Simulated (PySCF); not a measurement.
Species: C4H6OSi.
Atom-mapped SMILES: `[O:1]=[C:2]1[CH:3]=[CH:4][CH2:5][SiH2:6]1` (hydrogens: H7 on C3; H8 on C4; H9, H10 on C5; H11, H12 on Si6)

Method: PBE0-D3(BJ)/def2-SVP geometry optimisation, gas phase (PySCF 2.14.0); density fitting, grid level 1; the optimiser is geomeTRIC in internal coordinates, started from a GFN2-xTB structure with every atom displaced at random (about 0.01 Å).

The end geometry, which sets the zero of energy:
```
atom  x, y, z in Å
O1      2.2156    1.5210   -0.4615
C2      1.2080    0.8831   -0.2574
C3     -0.1387    1.4678   -0.0512
C4     -1.1459    0.6038    0.1794
C5     -0.8969   -0.8819    0.2195
Si6     0.9619   -1.0432   -0.1315
H7     -0.2693    2.5535   -0.0861
H8     -2.1666    0.9688    0.3447
H9     -1.5276   -1.3986   -0.5236
H10    -1.1926   -1.2935    1.1997
H11     1.2644   -1.7357   -1.4178
H12     1.7384   -1.6667    0.9783
```

Question: These geometries come from the run, each turned onto the end geometry. Order them by energy, lowest first.
A.
```
atom  x, y, z in Å
O1      2.1718    1.5159   -0.6242
C2      1.1903    0.8780   -0.3109
C3     -0.1319    1.4816   -0.0061
C4     -1.1266    0.6066    0.2160
C5     -0.8997   -0.8847    0.1819
Si6     0.9650   -1.0484   -0.1186
H7     -0.2587    2.5691    0.0035
H8     -2.1428    0.9719    0.4172
H9     -1.5081   -1.3558   -0.6046
H10    -1.2308   -1.3441    1.1296
H11     1.3362   -1.7999   -1.3513
H12     1.6860   -1.6117    1.0600
```
B.
```
atom  x, y, z in Å
O1      2.2057    1.4846   -0.4786
C2      1.1726    0.8645   -0.2641
C3     -0.1709    1.4527   -0.0455
C4     -1.1164    0.6047    0.1824
C5     -0.8891   -0.8750    0.1937
Si6     0.9819   -1.0429   -0.1424
H7     -0.2594    2.5256   -0.0649
H8     -2.1474    0.9453    0.3584
H9     -1.5184   -1.3505   -0.5206
H10    -1.1985   -1.2830    1.1761
H11     1.2633   -1.7287   -1.3929
H12     1.7271   -1.6191    0.9908
```
C.
```
atom  x, y, z in Å
O1      2.1859    1.5181   -0.5856
C2      1.1975    0.8768   -0.3068
C3     -0.1340    1.4644   -0.0250
C4     -1.1415    0.6093    0.2196
C5     -0.9013   -0.8805    0.1832
Si6     0.9668   -1.0459   -0.1270
H7     -0.2572    2.5514   -0.0226
H8     -2.1536    0.9765    0.4349
H9     -1.5152   -1.3485   -0.6012
H10    -1.2245   -1.3421    1.1319
H11     1.3312   -1.8015   -1.3593
H12     1.6966   -1.5997    1.0503
```
D.
```
atom  x, y, z in Å
O1      2.1307    1.5165   -0.7189
C2      1.2084    0.8781   -0.2781
C3     -0.1112    1.4671    0.0405
C4     -1.1433    0.6016    0.2078
C5     -0.9022   -0.8809    0.1893
Si6     0.9692   -1.0404   -0.0956
H7     -0.2336    2.5533    0.0348
H8     -2.1559    0.9776    0.3759
H9     -1.5042   -1.3596   -0.6143
H10    -1.2559   -1.3350    1.1288
H11     1.3495   -1.7673   -1.3419
H12     1.6991   -1.6326    1.0642
```

Answer: C (0.004 eV), A (0.012 eV), D (0.045 eV), B (0.191 eV).

In the order of the answer:

| step | E above end (eV) | largest force (eV/Å) | rms force component (eV/Å) | rms distance from end (Å) | rms bond change (Å) | bond most changed (Å) |
| --- | --- | --- | --- | --- | --- | --- |
| 4 | 0.004 | 0.24 | 0.066 | 0.079 | 0.002 | C3=C4 -0.003 |
| 3 | 0.012 | 0.48 | 0.127 | 0.089 | 0.002 | C3=C4 -0.004 |
| 1 | 0.045 | 0.80 | 0.240 | 0.111 | 0.005 | C3=C4 +0.010 |
| 0 | 0.191 | 3.86 | 1.027 | 0.036 | 0.026 | C3=C4 -0.057 |

What follows is the cost of the whole optimisation. The run took 57 s wall on an Arm Neoverse V2 with one thread, shared host with 32 logical CPUs at a one-minute load of 21, and the process peaked at 0.52 GiB of memory.
